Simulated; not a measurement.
Lv, 116 electrons, occupied as [Rn] 5f14 6d10 7s2 7p4 (a chosen configuration; the ground configuration is not known).

Calculated with a radial shooting solver on a logarithmic mesh with Libxc functionals: Dirac Kohn-Sham, PBE, spin-unpolarised, spherical densities, finite nucleus; open shells fill j = l - 1/2 first; Fermi nuclear charge, rms radius 6.12 fm (estimated from 0.836 A^(1/3) + 0.57 fm).

Energy parts (hartree):
| part | energy |
|---|---|
| total | -52239.4083 |
| kinetic | 77911.8276 |
| electron-nucleus | -147743.4250 |
| Hartree | 18349.1800 |
| exchange-correlation | -756.9910 |

Orbitals (lengths in bohr, moments of r in powers of bohr):
orbital  occ.  eigenvalue (hartree)      <r^4>  small-component weight
1s1/2       2             -7753.343  4.950e-08                2.26e-01
2s1/2       2             -1604.049  5.759e-06                5.63e-02
2p1/2       2             -1569.976  2.895e-06                5.73e-02
2p3/2       4             -1080.532  9.979e-06                4.19e-02
3s1/2       2             -433.6186  0.0002101                1.98e-02
3p1/2       2             -415.5092  0.0001661                2.00e-02
3p3/2       4             -296.4207  0.0004037                1.54e-02
3d3/2       4             -266.6751  0.0002407                1.53e-02
3d5/2       6             -247.3276  0.0002987                1.44e-02
4s1/2       2             -126.2972   0.003929                7.80e-03
4p1/2       2             -117.0889   0.003721                7.76e-03
4p3/2       4             -82.75301   0.007926                5.99e-03
4d3/2       4             -68.16073   0.007400                5.75e-03
4d5/2       6             -62.85075   0.008811                5.41e-03
4f5/2       6             -43.75800   0.006996                5.05e-03
4f7/2       8             -42.17741   0.007584                4.90e-03
5s1/2       2             -34.10709    0.05542                3.02e-03
5p1/2       2             -29.86102    0.05925                2.92e-03
5p3/2       4             -19.77587     0.1238                2.19e-03
5d3/2       4             -13.52190     0.1580                1.95e-03
5d5/2       6             -12.13343     0.1890                1.81e-03
6s1/2       2              -6.87547     0.8755                9.58e-04
6p1/2       2              -5.25273      1.109                8.63e-04
5f5/2       6              -4.66757     0.3489                1.38e-03
5f7/2       8              -4.35423     0.3835                1.33e-03
6p3/2       4              -2.95019      2.700                5.72e-04
6d3/2       4              -1.02756      7.081                3.76e-04
6d5/2       6              -0.82405      9.504                3.29e-04
7s1/2       2              -0.73817      29.09                1.80e-04
7p1/2       2              -0.35742      66.29                1.23e-04
7p3/2       2              -0.13166      337.5                5.29e-05

The highest occupied level is 7p3/2 at -3.583 eV. The electron density at the nucleus is 5.052e+07 e/bohr^3. Summed over all electrons, <r^2> = 95.90 bohr^2, which gives a Langevin (diamagnetic) susceptibility term of -76 x 10^-6 cm^3/mol. The density falls to 0.001 e/bohr^3 at r = 4.84 bohr.

Time and hardware: the run behind this took 0.21 s on one thread (processor not recorded).
